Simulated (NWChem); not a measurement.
# InNH4F2; SMILES of its parts N.[F][InH][F]

```xyz
8

In    -0.3724    -0.1904     0.0000
H     -1.2433    -1.6545     0.0000
F     -0.1633     0.9634    -1.5952
F     -0.1633     0.9634     1.5952
N      1.9365    -0.2520     0.0000
H      2.1490     0.3095     0.8274
H      2.5157    -1.0893     0.0000
H      2.1490     0.3095    -0.8274
```
Atoms are numbered in this order, from 1.

Level: PBE0/def2-SVP with def2 effective core potentials on In (NWChem), optimised geometry, unscaled harmonic frequencies. def2 effective core potentials on In; no spin-orbit coupling.

| frequency (cm⁻¹) | IR intensity (km/mol) |
|---|---|
| 51 | 4.1 |
| 116 | 33.9 |
| 148 | 21.3 |
| 197 | 0.4 |
| 330 | 25.2 |
| 427 | 85.9 |
| 440 | 73.7 |
| 576 | 46.1 |
| 581 | 0.5 |
| 586 | 62.7 |
| 608 | 117.7 |
| 1133 | 192.0 |
| 1597 | 29.5 |
| 1638 | 23.8 |
| 1872 | 99.1 |
| 3486 | 23.7 |
| 3612 | 75.4 |
| 3652 | 55.6 |

```json
{
  "zero_point_energy": "30.1 kcal/mol",
  "thermal correction to the enthalpy at 298.15 K (with zero-point energy)": "35.2 kcal/mol",
  "heat capacity Cv": "22.6 cal/(mol K)",
  "entropy at 298.15 K and 1 atm (symmetry number 1)": "85.5 cal/(mol K)"
}
```

Rigid rotor and harmonic oscillator; modes under 100 cm⁻¹ make the entropy uncertain.
